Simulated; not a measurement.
PBE against PBE0 for Al(Me)2 (SMILES [CH3][Al][CH3]). Each level is taken at its own relaxed geometries (where no basis is named, def2-TZVP; DFT functionals carry a dispersion term only where D3 is named).

The structure compared is the lowest at PBE0 among those that both levels reach and that pass the checks made (modes over 15 cm⁻¹, clear bonding, no singlet with degenerate open orbitals and, where defined, T1 under 0.022 for singlets or 0.03 for open shells and <S²> within 0.1 of the pure value). Its geometry at PBE:

```xyz
9

Al     0.6445    -0.4430     0.7222
C      1.3165     0.0767    -1.0721
H      2.3785    -0.1492    -1.2355
H      1.1688     1.1602    -1.2207
H      0.7300    -0.4401    -1.8509
C     -1.2708    -0.1087     1.1231
H     -1.8999    -0.6493     0.3952
H     -1.4906     0.9664     1.0059
H     -1.5769    -0.4129     2.1327
```
Charge 0, spin multiplicity 2.

```
quantity                                                PBE  r2SCAN  B3LYP (VWN5)  PBE0
----------------------------------------------------  -----  ------  ------------  ----
quartet above doublet (kcal/mol)                       81.4    80.0          85.3   [?]
mean C–Al bond of the doublet (Å)                     1.985   1.970         1.981   [?]
mean C–H bond of the doublet (Å)                      1.102   1.095         1.094   [?]
highest mode of the doublet (cm⁻¹)                     3060    3121          3102   [?]
harmonic zero-point energy of the doublet (kcal/mol)  42.37   43.38         43.41   [?]
```

Task: Estimate the withheld PBE0 values from the levels shown.

Result: 
- quartet above doublet (kcal/mol), PBE0: 83.0
- mean C–Al bond of the doublet (Å), PBE0: 1.971
- mean C–H bond of the doublet (Å), PBE0: 1.095
- highest mode of the doublet (cm⁻¹), PBE0: 3138
- harmonic zero-point energy of the doublet (kcal/mol), PBE0: 43.62

PBE − PBE0: quartet above doublet (kcal/mol) -1.7; mean C–Al bond of the doublet (Å) +0.014; mean C–H bond of the doublet (Å) +0.007; highest mode of the doublet (cm⁻¹) -78; harmonic zero-point energy of the doublet (kcal/mol) -1.25.

Energy differences are electronic, without zero-point terms. Open shells are unrestricted. Only some starts were tried; other isomers or loose complexes may lie lower. Modes are matched by rank, not by symmetry. The multiplicity alone is fixed; the levels may sit in different spatial states. 

PBE0 is itself an approximate functional, so these are differences between two approximations. Differences are taken before rounding.
Like structures have the same bonds, angles within 12° and torsions within 30°; open shells and d-metal species must also agree within 0.045 Å and 12 % in the top mode, and such a diatomic may not be both longer by over 0.015 Å and stiffer by over 3 % at one level, to screen out the grossest mismatches of electronic state.
Bonds are judged by distance (1.2 times the sum of covalent radii, 1.32 for bridging hydrogen, 1.5 where pieces are held stiffly; atoms across a flat four-ring of two O, N, S or halogen bridges, and doubly bridged s-block atoms, are not joined).
